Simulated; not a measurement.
Coupled-cluster diagnostics for [closo-1-CB4 (H on C)]- (CH5B4⁻).

Geometry of the singlet (B3LYP-D4/def2-SVPD):

```tsv
atom	x (Å)	y (Å)	z (Å)
B1	-0.686	0.386	0.708
B2	1.032	0.222	0.087
B3	0.153	-1.062	0.701
B4	-0.351	-0.574	-0.818
C5	-0.137	0.956	-0.631
H6	-1.476	0.892	1.470
H7	2.196	0.542	0.141
H8	-0.266	1.856	-1.226
H9	0.296	-2.060	1.360
H10	-0.759	-1.160	-1.793
```

Correlated methods freeze 5 core orbitals.

**Question.** Estimate the CCSD(T) correlation energy, the shares of MP2 and (T), T1 and the reference's ⟨S²⟩ for: charge -1, singlet, own geometry in def2-SVPD; and the rough time on 2 threads of Intel Xeon Platinum 8259CL on a shared host.

**Answer.** 
| state | basis | correlation (eV) | MP2 share (%) | (T) share (%) | T1 | ⟨S²⟩ (pure) | wall time |
| --- | --- | --- | --- | --- | --- | --- | --- |
| charge -1, singlet, own geometry | def2-SVPD | -16.339 | 89.4 | 4.7 | 0.014 | 0.00 (0.00) | 14 s |
Customary marks for T1 are 0.02 (closed shells), 0.045 (open shells) and about 0.05 (3d metals). T1 stays under 0.02 throughout.
